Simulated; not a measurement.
Reactions of BFH₅NSi (`NB(F)[SiH3]`).

Computed with an electronic-structure code on PBE0-D4/def2-TZVP structures; ΔE is electronic, products minus reactants. CBS: MP2 limit from def2 TZ/QZ plus the TZ coupled-cluster correction, frozen cores. This one scheme is used for every species. Double bonds are as drawn, so ΔE can hold a change between cis and trans. Functionals use def2-TZVPP. Elements past krypton have def2 core potentials. For As, Ge, Sb outer-core shells are correlated without core-valence functions, which leaves a few kJ/mol of doubt a bond. Scalar relativity is left out up to krypton. Each species was taken in one conformer, which may not be the lowest.

| reaction | ωB97M-V (eV) | CCSD(T)/CBS(def2) (eV) |
| --- | --- | --- |
| `NB(F)[SiH3]` + `[OH][GeH]([OH])[CH2]F` → `NB([SiH3])CF` + `[OH][GeH]([OH])[F]` | 0.15 | 0.16 |
| `NB(F)[SiH3]` + `N[SiH2][SiH2]Cl` → `[SiH3]N[SiH2][SiH2]Cl` + `NBF` | -0.80 | -0.79 |
| `NB(F)[SiH3]` + `[SiH3][AlH][SH]` → `[SiH3][AlH][S][SiH3]` + `NBF` | -0.88 | -0.88 |
| `NB(F)[SiH3]` + `Cl[SiH2][SbH2]` → `N[B]([SiH3])[SbH2]` + `F[SiH2]Cl` | 0.15 | 0.06 |
| `NB(F)[SiH3]` + CH₃SH → `CSB(F)[SiH3]` + NH₃ | 0.53 | 0.48 |
| `NB(F)[SiH3]` + `[OH][Al]([OH])[SH]` → `[OH][Al]([SH])[O][SiH3]` + `NBF` | -1.38 | -1.38 |
| `NB(F)[SiH3]` + `O=C/C=[CH]/[AlH2]` → `F[B]([AlH2])[SiH3]` + `N/C=C/C=O` | 2.13 | 2.16 |
| `NB(F)[SiH3]` + `BC(C)=C=C` → `BB(N)[SiH3]` + `C=C=C(C)F` | 2.72 | 2.75 |
| `NB(F)[SiH3]` + `C[SiH2][AsH]O` → `C[SiH2]B(N)F` + `O[AsH][SiH3]` | 0.08 | 0.08 |
| `NB(F)[SiH3]` + CH₄ → `CB(N)F` + SiH₄ | -0.27 | -0.24 |

Largest T1 diagnostic: 0.016, for `N/C=C/C=O`.

Wall-clock times of runs on species here (4 to 13 atoms): PBE0-D4/def2-TZVPP single point (29 runs), 0.25 to 10 s each; wB97M-V/def2-TZVPP single point (29 runs), 0.9 s to 2.9 min each; PBE0-D4/def2-TZVP relaxation (29 runs), 0.85 s to 1.7 min each; PBE0-D4/def2-TZVP vibrational analysis (23 runs), 1.7 s to 4 min each. They ran on 2 to 4 threads of various AMD EPYC, Arm Neoverse and Intel Xeon processors (where recorded). Some hosts were shared, so the times are rough. The program was a development build.
